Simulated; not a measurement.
Reaction (formal exchange of groups at a Te–C bond): `O=C=C[TeH]` + `[SiH3]C(Cl)Cl` → `[SiH3]C(Cl)(Cl)[TeH]` + `C=C=O`

Computed with an electronic-structure code on PBE0-D4/def2-TZVP structures; ΔE is electronic, products minus reactants. CBS: MP2 limit from def2 TZ/QZ plus the TZ coupled-cluster correction, frozen cores. This one scheme is used for every species. DFT in def2-TZVPP. def2 core potentials past Kr. For Te outer-core shells are correlated without core-valence functions, which leaves a few kJ/mol of doubt a bond.

CCSD(T)/CBS gives +0.14 eV.

(1) Another level gave +0.25 eV. Which?
A. revPBE/def2-TZVPP
B. PBE/def2-TZVPP
C. r2SCAN-D4/def2-TZVPP
D. MP2/def2-TZVPP

(2) What do rigid-rotor, harmonic-oscillator terms from PBE0-D4/def2-TZVP frequencies (298.15 K, 1 bar) make of the CCSD(T)/CBS value? (Best estimate.)

Largest T1 diagnostic among the species: 0.016.

Answers

(1) B. PBE 0.25, r2SCAN-D4 0.21, MP2/def2-TZVPP 0.15, revPBE 0.30 eV.

(2) The calculation gave: ΔZPE = -0.07 eV, ΔH = +0.10 eV, ΔS = -14 J/(mol·K), ΔG = +0.14 eV.

From BLYP to BHLYP (50 % exact exchange), in def2-TZVPP and without D4, ΔE moves by +0.05 eV. The D4 term adds −0.13 eV with B3LYP and −0.07 eV with PBE0; it sums over pairs of atoms, weighted by their polarisabilities, and B3LYP, whose exchange is more repulsive, gets the larger term.

B3LYP here is the variant with VWN-RPA as its local correlation; programs differ in this.

CCSD(T)/CBS has its own doubt, a few kJ/mol and more with outer-core shells, so smaller differences from it don't rank the levels.

Wall times of runs on species here (5 to 9 atoms): PBE0-D4/def2-TZVPP single point (4 runs), 0.8 to 4.3 s each; r2SCAN-D4/def2-TZVPP single point (4 runs), 1.7 to 5.5 s each; CCSD(T)/def2-TZVPP single point (4 runs), 6 s to 3.7 min each; PBE0-D4/def2-TZVP vibrational analysis (4 runs), 21 s to 4.6 min each. They ran on 2 to 4 threads of various Arm Neoverse and Intel Xeon processors (where recorded). Some hosts were shared with other jobs. The program was a development build.
